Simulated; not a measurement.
One start relaxed at several levels (unnamed code in def2-TZVP; the program runs unrestricted): Si(Me)2, multiplicity 5.

```xyz
9

Si    -0.0125    -0.0001     1.2338
C      0.5677     1.3878     0.0292
H      0.1353     2.2901     0.2359
H      0.4341     1.1158    -1.0246
H      1.6689     1.5166     0.1602
C     -0.6048    -1.4039     0.0444
H      0.2297    -1.8338    -0.4748
H     -1.2661    -0.9437    -0.7407
H     -1.1524    -2.1288     0.5367
```
Charge 0, spin multiplicity 5.

Bonds are judged by distance (1.2 times the sum of covalent radii, 1.32 for bridging hydrogen, 1.5 where pieces are held stiffly; atoms across a flat four-ring of two O, N, S or halogen bridges, and doubly bridged s-block atoms, are not joined).

The multiplicity alone is fixed; the levels may sit in different spatial states.

```tsv
level	first stationary point	lowering from it (kcal/mol)	final structure	point group	C–Si bonds (Å)	C–H bonds (Å)	lowest mode (cm⁻¹)	rough cost (core-s, shared machine)
PBE	minimum of the loosely bound pieces	0.0	complex of CH3Si + CH3 (closest contact H···H 2.6 Å), C[Si].[CH3]	Cs	1.968	1.087 to 1.098	44	200
r2SCAN	minimum of the loosely bound pieces	0.0	complex of CH3Si + CH3 (closest contact H···H 2.7 Å), C[Si].[CH3]	Cs	1.941	1.080 to 1.090	21	400
B3LYP (VWN5)	minimum of the loosely bound pieces	0.0	complex of CH3Si + CH3 (closest contact H···H 2.8 Å), C[Si].[CH3]	Cs	1.991	1.080 to 1.088	30	300
PBE0	minimum of the loosely bound pieces	0.0	complex of CH3Si + CH3 (closest contact H···H 2.7 Å), C[Si].[CH3]	Cs	1.948	1.080 to 1.090	39	300
```

Which piece holds the spin is not read from the run. Distances between the pieces and their soft modes are only loosely converged.
PBE: At this level the state lies 116.1 kcal/mol above the end found at multiplicity 1.
PBE: At the end point <S²> = 6.00.
r2SCAN: At this level the state lies 107.7 kcal/mol above the end found at multiplicity 1.
r2SCAN, B3LYP (VWN5), PBE0: At the end point <S²> = 6.01.
B3LYP (VWN5): At this level the state lies 117.1 kcal/mol above the end found at multiplicity 1.
PBE0: At this level the state lies 114.0 kcal/mol above the end found at multiplicity 1.
